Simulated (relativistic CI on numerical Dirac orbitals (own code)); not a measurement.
At: computed level list

Computed by Dirac-Coulomb-Breit CI, KLI orbitals optimised for each configuration, model QED (radiative potential, 1s self-energy scaled to tabulated hydrogen-like ionisation energies), valence Slater integrals scaled by 0.85, P86 correlation energy added to each configuration (own radial code, finite nucleus).

Configuration list (outside the closed core [Xe] 4f14 5d10): 6s2 6p5, 6s2 6p4 6d, 6s2 6p4 7s, 6s2 6p4 8s, 6s2 6p4 7p, 6s 6p6, 6s2 6p4 8p, 6s2 6p4 7d, 6s2 6p4 5f, 6s2 6p4 9s, 6s2 6p4 9p, 6s2 6p4 8d, 6s2 6p4 6f, 6s2 6p4 5g, 6s2 6p4 9d, 6s2 6p3 6d2, 6s2 6p2 6d3, 6s2 6p2 6d2 7s, 6s2 6p2 6d2 8s, 6s2 6p2 6d2 7p, 6s2 6p2 6d2 8p. Double excitations out of closed p, d and f shells are left out; levels of such configurations are missing from the list, as are those of other unlisted configurations, and high levels can miss mixing partners. These lack a partner that the ground configuration has and come out too high: 6s2 6p4 7d, 6s2 6p4 5f, 6s2 6p4 9s, 6s2 6p4 9p, 6s2 6p4 8d.

The lowest level is 6s2 6p5 2P°_3/2, with 99 % of that term; Hund's rules for 6s2 6p5 give 2P° with J = 3/2, in agreement.

| No. | Configuration | Term | J | E (cm⁻¹) | % | jj configuration (%) |
| --- | --- | --- | --- | --- | --- | --- |
| 1 | 6s2 6p5 | 2P° | 3/2 | 0.0 | 99 | 6p3/2^3 (99) |
| 2 | 6s2 6p5 | 2P° | 1/2 | 24045.1 | 99 | 6p1/2 6p3/2^4 (99) |
| 3 | 6p4(3P) 7s | 4P | 5/2 | 44968.7 | 78 | 6p3/2^2 7s (97) |
| 4 | 6p4(3P) 7s | 2P | 3/2 | 47000.8 | 59 | 6p3/2^2 7s (96) |
| 5 | 6p4(1S) 7s | 2S | 1/2 | 54303.7 | 43 | 6p3/2^2 7s (87) |
| 6 | 6p4(3P) 7p | 4P° | 3/2 | 55247.4 | 39 | 6p3/2^2 7p1/2 (97) |
| 7 | 6p4(3P) 7p | 4D° | 5/2 | 55447.6 | 32 | 6p3/2^2 7p1/2 (91) |
| 8 | 6p4(3P) 7p | 2D° | 5/2 | 56422.9 | 57 | 6p3/2^2 7p3/2 (91) |
| 9 | 6p4(3P) 7p | 4D° | 7/2 | 56501.9 | 78 | 6p3/2^2 7p3/2 (98) |
| 10 | 6p4(3P) 7p | 2P° | 1/2 | 56557.8 | 48 | 6p3/2^2 7p3/2 (97) |
| 11 | 6p4(3P) 7p | 2P° | 3/2 | 57874.3 | 52 | 6p3/2^2 7p3/2 (96) |
| 12 | 6p4(3P) 6d | 4D | 7/2 | 59044.2 | 55 | 6p3/2^2 6d5/2 (86) |
| 13 | 6p4(3P) 6d | 4D | 5/2 | 59264.1 | 53 | 6p3/2^2 6d3/2 (75) |
| 14 | 6p4(3P) 6d | 4D | 3/2 | 59364.5 | 37 | 6p3/2^2 6d3/2 (95) |
| 15 | 6p4(3P) 6d | 2P | 1/2 | 59590.3 | 60 | 6p3/2^2 6d3/2 (56) |
| 16 | 6p4(3P) 6d | 4F | 9/2 | 59611.5 | 77 | 6p3/2^2 6d5/2 (98) |
| 17 | 6p4(3P) 6d | 2F | 7/2 | 60567.5 | 56 | 6p3/2^2 6d3/2 (88) |
| 18 | 6p4(3P) 6d | 2P | 3/2 | 60833.6 | 28 | 6p3/2^2 6d5/2 (74) |
| 19 | 6p4(3P) 6d | 4P | 1/2 | 61114.8 | 47 | 6p3/2^2 6d5/2 (52) |
| 20 | 6p4(3P) 6d | 2D | 5/2 | 61440.2 | 38 | 6p3/2^2 6d5/2 (52) |
| 21 | 6p4(3P) 8s | 4P | 5/2 | 62186.5 | 58 | 6p3/2^2 8s (72) |
| 22 | 6p4(3P) 8s | 2P | 3/2 | 62882.6 | 49 | 6p3/2^2 8s (75) |
| 23 | 6p4(1S) 7p | 2P° | 1/2 | 64519.0 | 48 | 6p3/2^2 7p1/2 (84) |
| 24 | 6p4(3P) 8p | 4P° | 3/2 | 65282.4 | 30 | 6p3/2^2 8p1/2 (80) |
| 25 | 6p4(3P) 8p | 4D° | 5/2 | 65493.3 | 32 | 6p3/2^2 8p1/2 (90) |
| 26 | 6p4(3P) 8p | 2D° | 5/2 | 65808.0 | 58 | 6p3/2^2 8p3/2 (90) |
| 27 | 6p4(3P) 8p | 4D° | 7/2 | 65829.2 | 78 | 6p3/2^2 8p3/2 (98) |
| 28 | 6p4(3P) 8p | 2P° | 1/2 | 66015.3 | 40 | 6p3/2^2 8p3/2 (87) |
| 29 | 6p4(1S) 7p | 2P° | 3/2 | 66106.8 | 39 | 6p3/2^2 7p3/2 (75) |
| 30 | 6p4(3P) 8p | 2P° | 3/2 | 66440.8 | 52 | 6p3/2^2 8p3/2 (93) |
| 31 | 6p4(3P) 7d | 4D | 3/2 | 67427.9 | 28 | 6p3/2^2 7d3/2 (77) |
| 32 | 6p4(3P) 7d | 4D | 5/2 | 67541.4 | 45 | 6p3/2^2 7d3/2 (72) |
| 33 | 6p4(3P) 7d | 4D | 7/2 | 67561.6 | 52 | 6p3/2^2 7d5/2 (86) |
| 34 | 6p4(3P) 7d | 2P | 1/2 | 67687.9 | 55 | 6p3/2^2 7d3/2 (59) |
| 35 | 6p4(3P) 7d | 4F | 9/2 | 67842.5 | 77 | 6p3/2^2 7d5/2 (97) |
| 36 | 6p4(3P) 7d | 4P | 1/2 | 68344.9 | 43 | 6p3/2^2 7d5/2 (60) |
| 37 | 6p4(3P) 7d | 2F | 7/2 | 68377.2 | 56 | 6p3/2^2 7d3/2 (89) |
| 38 | 6p4(3P) 7d | 4P | 3/2 | 68384.0 | 20 | 6p3/2^2 7d5/2 (39) |
| 39 | 6p4(3P) 5f | 4F° | 9/2 | 68640.2 | 49 | 6p3/2^2 5f7/2 (93) |
| 40 | 6p4(3P) 5f | 4F° | 7/2 | 68643.8 | 44 | 6p3/2^2 5f5/2 (84) |
| 41 | 6p4(1D) 5f | 2F° | 5/2 | 68647.4 | 39 | 6p3/2^2 5f5/2 (92) |
| 42 | 6p4(3P) 5f | 2F° | 7/2 | 68651.1 | 56 | 6p3/2^2 5f7/2 (84) |
| 43 | 6p4(3P) 5f | 4G° | 11/2 | 68665.2 | 78 | 6p3/2^2 5f7/2 (98) |
| 44 | 6p4(3P) 5f | 2D° | 3/2 | 68666.1 | 48 | 6p3/2^2 5f5/2 (84) |
| 45 | 6p4(3P) 5f | 2G° | 9/2 | 68669.1 | 57 | 6p3/2^2 5f5/2 (93) |
| 46 | 6p4(1D) 5f | 2D° | 5/2 | 68670.9 | 36 | 6p3/2^2 5f7/2 (92) |
| 47 | 6p4(3P) 5f | 4D° | 1/2 | 68709.6 | 78 | 6p3/2^2 5f5/2 (98) |
| 48 | 6p4(3P) 5f | 4D° | 3/2 | 68715.9 | 39 | 6p3/2^2 5f7/2 (83) |
| 49 | 6p4(3P) 9s | 4P | 5/2 | 69034.3 | 32 | 6p3/2^2 9s (40) |
| 50 | 6p4(3P) 9s | 4P | 5/2 | 69450.3 | 44 | 6p3/2^2 9s (55) |
| 51 | 6p4(3P) 7s | 4P | 3/2 | 69545.9 | 38 | 6p1/2 6p3/2^3 7s (43) |
| 52 | 6p4(1S) 6d | 2D | 5/2 | 69840.7 | 35 | 6p3/2^2 6d5/2 (66) |
| 53 | 6p4(3P) 9s | 2P | 3/2 | 69843.8 | 23 | 6p3/2^2 9s (34) |
| 54 | 6p4(3P) 9s | 2P | 3/2 | 69877.1 | 17 | 6p3/2^2 9s (26) |
| 55 | 6p4(3P) 7s | 2P | 1/2 | 70574.4 | 23 | 6p1/2 6p3/2^3 7s (33) |
| 56 | 6p4(3P) 9p | 4P° | 3/2 | 70925.8 | 36 | 6p3/2^2 9p1/2 (98) |
| 57 | 6p4(3P) 9p | 4P° | 5/2 | 70955.1 | 33 | 6p3/2^2 9p1/2 (87) |
| 58 | 6p4(3P) 8d | 4D | 7/2 | 71076.4 | 51 | 6p3/2^2 8d5/2 (86) |
| 59 | 6p4(3P) 9p | 2D° | 5/2 | 71089.2 | 61 | 6p3/2^2 9p3/2 (87) |
| 60 | 6p4(3P) 9p | 4D° | 7/2 | 71095.2 | 78 | 6p3/2^2 9p3/2 (98) |
| 61 | 6p4(3P) 9p | 2P° | 1/2 | 71110.6 | 44 | 6p3/2^2 9p3/2 (98) |
| 62 | 6p4(3P) 8d | 2P | 1/2 | 71133.1 | 60 | 6p3/2^2 8d5/2 (64) |
| 63 | 6p4(3P) 8d | 4D | 5/2 | 71209.6 | 46 | 6p3/2^2 8d3/2 (67) |
| 64 | 6p4(3P) 8d | 4F | 9/2 | 71220.5 | 76 | 6p3/2^2 8d5/2 (96) |
| 65 | 6p4(3P) 8d | 4D | 3/2 | 71324.5 | 32 | 6p3/2^2 8d3/2 (90) |
| 66 | 6p4(3P) 9p | 2P° | 3/2 | 71429.8 | 54 | 6p3/2^2 9p3/2 (97) |
| 67 | 6p4(3P) 8d | 2F | 7/2 | 71592.2 | 55 | 6p3/2^2 8d3/2 (89) |
| 68 | 6p4(3P) 6f | 4F° | 9/2 | 71781.1 | 49 | 6p3/2^2 6f7/2 (93) |
| 69 | 6p4(3P) 6f | 4F° | 7/2 | 71783.5 | 48 | 6p3/2^2 6f5/2 (73) |
| 70 | 6p4(1D) 6f | 2F° | 5/2 | 71785.8 | 34 | 6p3/2^2 6f5/2 (96) |

Energies count from the lowest computed level; ° marks odd parity. Percentages are summed over parent terms; the parents shown are those of the largest component, closed shells are left out there. Filled j subshells are mostly left out of the jj labels.

The mean weight of the leading LS term, summed over parents, in these 70 levels is 50 %, and that of the leading jj configuration (from the same eigenvectors) 81 %, so jj coupling describes them better and the LS labels are nominal.

Correlation outside the listed configurations is missing or only estimated: errors of thousands of cm⁻¹ between configurations and terms are usual at this charge. Rates and lifetimes follow the computed energies and can be off by large factors. The fine structure of a lone outer electron comes out too small, for d and f at times inverted, and misplaced configurations move strength between like terms.

LS names give the leading component of a level, which can be under half, so a name can repeat, a term be missing and a line seem to break the LS rules.

Time and hardware: the run behind this took 4.6 s (wall time) on one thread of Intel Xeon Platinum 8375C (Ice Lake). The host was shared with other jobs.
